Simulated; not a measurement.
Input (CCSD(T)/def2-TZVPPD):
A basis named .json is the Basis Set Exchange file of that set.

Input:
```yaml
crystal:
  periodic: [false, false, false]
  atoms:
    - {symbol: Sn, position_ang: [0.13048614, -0.08034171, 0.14751107]}
    - {symbol: O, position_ang: [0.91486065, 0.50158195, -1.49450894]}
    - {symbol: O, position_ang: [-1.73039902, 0.00055375, 0.57256472]}
basis:
  gaussian:
    orbitals: def2-TZVPPD.json
total_charge: -1
magnetization: {spin_polarized: true, initial_magnetization: 1}
correlation: {method: ccsd_t, electrons: outside_noble_gas}
```

Output:

```
Functional definition: HF
integrals: 0.43 GiB planned
1003 factors; integrals over basis functions are off by at most 4.7e-4 eV
mean field: 0.47 GiB planned
mean field evaluation 1: about -9877.7435 eV, gradient 2.1e1 eV
mean field evaluation 2: about -9877.7486 eV, gradient 2.1e1 eV
mean field evaluation 4: about -9880.1942 eV, gradient 2.7e0 eV
mean field evaluation 8: about -9880.3821 eV, gradient 4.4e-1 eV
mean field evaluation 16: about -9880.4005 eV, gradient 6.7e-2 eV
mean field evaluation 32: about -9880.4008 eV, gradient 1.3e-5 eV
mean field evaluation 64: about -9880.6948 eV, gradient 3.2e-2 eV
mean field evaluation 96: about -9880.4008 eV, gradient 7.7e-3 eV
mean field evaluation 128: about -9880.5863 eV, gradient 1.9e-1 eV
mean field evaluation 160: about -9880.4008 eV, gradient 2.0e-5 eV
mean field evaluation 192: about -9880.6947 eV, gradient 9.2e-2 eV
mean field evaluation 224: about -9880.1540 eV, gradient 8.8e0 eV
mean field evaluation 256: about -9880.6903 eV, gradient 7.3e-1 eV
mean field evaluation 288: about -9880.0073 eV, gradient 1.5e-1 eV
mean field evaluation 320: about -9880.2033 eV, gradient 1.8e0 eV
mean field evaluation 352: about -9879.9301 eV, gradient 6.3e-1 eV
mean field evaluation 384: about -9877.6358 eV, gradient 5.4e-2 eV
mean field evaluation 416: about -9877.6899 eV, gradient 2.1e-2 eV
mean field evaluation 448: about -9879.9431 eV, gradient 1.3e-3 eV
mean field evaluation 480: about -9879.4370 eV, gradient 2.5e-1 eV
mean field evaluation 512: about -9875.4059 eV, gradient 6.9e0 eV
mean field evaluation 544: about -9877.6249 eV, gradient 8.3e0 eV
mean field evaluation 576: about -9877.2400 eV, gradient 1.8e-1 eV
mean field evaluation 608: about -9877.2341 eV, gradient 2.7e-1 eV
mean field evaluation 640: about -9878.1489 eV, gradient 2.2e0 eV
mean field evaluation 672: about -9877.5918 eV, gradient 5.4e-3 eV
mean field evaluation 704: about -9877.2674 eV, gradient 5.3e-2 eV
mean field evaluation 736: about -9876.7634 eV, gradient 1.0e0 eV
mean field evaluation 768: about -9876.1817 eV, gradient 1.8e0 eV
mean field evaluation 800: about -9880.6945 eV, gradient 5.7e-3 eV
mean field evaluation 832: about -9879.3273 eV, gradient 8.0e-1 eV
mean field evaluation 864: about -9876.8358 eV, gradient 1.8e1 eV
mean field evaluation 896: about -9878.2528 eV, gradient 6.6e-1 eV
mean field evaluation 928: about -9877.0592 eV, gradient 7.2e0 eV
mean field evaluation 960: about -9876.1089 eV, gradient 6.9e0 eV
mean field evaluation 992: about -9880.0069 eV, gradient 1.5e-3 eV
mean field evaluation 1024: about -9880.4004 eV, gradient 6.8e-2 eV
mean field evaluation 1056: about -9877.5932 eV, gradient 8.1e-1 eV
mean field evaluation 1088: about -9877.3547 eV, gradient 6.6e-1 eV
mean field evaluation 1120: about -9880.5964 eV, gradient 2.0e-4 eV
mean field evaluation 1152: about -9877.2625 eV, gradient 7.6e-2 eV
mean field -9880.69490266 eV, -363.1088402971 hartree, gradient 4.2e-6 eV, S^2 1.443221; 29 other end points of the search recorded, 0 dependent functions left out
determinant -9880.69490266 eV, -363.1088402971 hartree, with singles and doubles -9895.37204980 eV, -363.6482155059 hartree
determinant -9880.69447194 eV, -363.1088244686 hartree, with singles and doubles -9895.31241684 eV, -363.6460240353 hartree
determinant -9880.59635264 eV, -363.1052186507 hartree, with singles and doubles -9896.21129324 eV, -363.6790571335 hartree
determinant -9880.56055286 eV, -363.1039030333 hartree, with singles and doubles -9896.02249881 eV, -363.6721190662 hartree
determinant -9880.40075370 eV, -363.0980305222 hartree, with singles and doubles -9896.49346252 eV, -363.6894266635 hartree
determinant -9880.18258552 eV, -363.0900129897 hartree, with singles and doubles -9894.93398368 eV, -363.6321168731 hartree
determinant -9880.00685117 eV, -363.0835548714 hartree, with singles and doubles -9895.17482477 eV, -363.6409676199 hartree
determinant -9879.94313272 eV, -363.0812132616 hartree, with singles and doubles -9895.30287891 eV, -363.6456735227 hartree
determinant -9879.43771434 eV, -363.0626394787 hartree, with singles and doubles -9893.09369969 eV, -363.5644876837 hartree
determinant -9878.36788740 eV, -363.0233240637 hartree, with singles and doubles -9893.12529039 eV, -363.5656486206 hartree
determinant -9878.25736887 eV, -363.0192625826 hartree, with singles and doubles -9892.44902321 eV, -363.5407962602 hartree
determinant -9877.76993689 eV, -363.0013497878 hartree, with singles and doubles -9893.80155199 eV, -363.5905007762 hartree
determinant -9877.68916182 eV, -362.9983813587 hartree, with singles and doubles -9894.09957993 eV, -363.6014531010 hartree
determinant -9877.63583183 eV, -362.9964215177 hartree, with singles and doubles -9892.81772413 eV, -363.5543457692 hartree
determinant -9877.59181206 eV, -362.9948038212 hartree, with singles and doubles -9892.84622747 eV, -363.5553932477 hartree
determinant -9877.38855802 eV, -362.9873343728 hartree, with singles and doubles -9890.83251463 eV, -363.4813906655 hartree
determinant -9877.26768059 eV, -362.9828922091 hartree, with singles and doubles -9892.72246152 eV, -363.5508449328 hartree
determinant -9880.69490266 eV, -363.1088402971 hartree, with singles and doubles -9895.35356092 eV, -363.6475360523 hartree
determinant -9880.59635264 eV, -363.1052186507 hartree, with singles and doubles -9896.38031279 eV, -363.6852684877 hartree
determinant -9880.56055286 eV, -363.1039030333 hartree, with singles and doubles -9896.29073222 eV, -363.6819764623 hartree
determinant -9880.40075370 eV, -363.0980305222 hartree, with singles and doubles -9896.45884046 eV, -363.6881543262 hartree
11 core orbitals not correlated
reference -9880.40075370 eV, -363.0980305222 hartree; 9, 8 occupied and 116, 117 virtual orbitals, 1003 factors
second order -16.14220180 eV of doubles, -0.00000000 eV of singles
coupled cluster: 1.04 GiB planned
cycle   1  -16.05808416 eV  change    2.6e-6 eV  update   3.7e-6
coupled cluster: 1.04 GiB planned
perturbative correction -0.94133667 eV, -0.0345934844 hartree
Total energy: -9897.40017452 eV, -363.7227477149 hartree
```

The reference determinant (-9880.4008 eV) is a saddle point of unrestricted Hartree-Fock, not the lowest solution found (-9880.6949 eV, <S^2> 1.44); of the determinants tried, it gives the lowest energy with singles and doubles. It is spin-contaminated: <S^2> is 0.90 against 0.75 for a pure state. Its T1 diagnostic is 0.047.
